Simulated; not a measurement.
Species: Es LXVII. Configuration: [Ar] 3d10 4s2 4p3. Calculated with a radial shooting solver on a logarithmic mesh with Libxc functionals: scalar-relativistic Kohn-Sham, exchange-only LDA, spin-polarised, spherical densities, point nucleus; open shells are filled with parallel spins first (spin-orbit coupling, left out, can overturn this in heavy ions).

Unscreened Slater integrals over Kohn-Sham orbitals (cm^-1). They are taken over the spin-up orbitals.

\begin{tabular}{lr}
integral & value \\ \hline
F0(4p,4p) & 723850 \\
F2(4p,4p) & 373070 \\
F0(4p,4s) & 742080 \\
G1(4p,4s) & 491610 \\
F0(4p,3d) & 912780 \\
F2(4p,3d) & 272590 \\
G1(4p,3d) & 88034 \\
G3(4p,3d) & 90091 \\
F0(4p,3p) & 898020 \\
F2(4p,3p) & 289450 \\
G0(4p,3p) & 80179 \\
G2(4p,3p) & 95678 \\
F0(4s,4s) & 762920 \\
F0(4s,3d) & 948060 \\
G2(4s,3d) & 96953 \\
F0(4s,3p) & 931940 \\
G1(4s,3p) & 99383 \\
F0(3d,3d) & 1616800 \\
F2(3d,3d) & 830240 \\
F4(3d,3d) & 535740 \\
F0(3d,3p) & 1516300 \\
F2(3d,3p) & 728590 \\
G1(3d,3p) & 792460 \\
G3(3d,3p) & 525910 \\
F0(3p,3p) & 1460100 \\
F2(3p,3p) & 725800 \\
\end{tabular}

Derived for the open shells (J is the average intra-shell exchange parameter used in DFT+U). 4p: J = F2/5 = 74610 cm^-1.

Time and hardware: the run behind this took 0.21 s on one thread (processor not recorded).
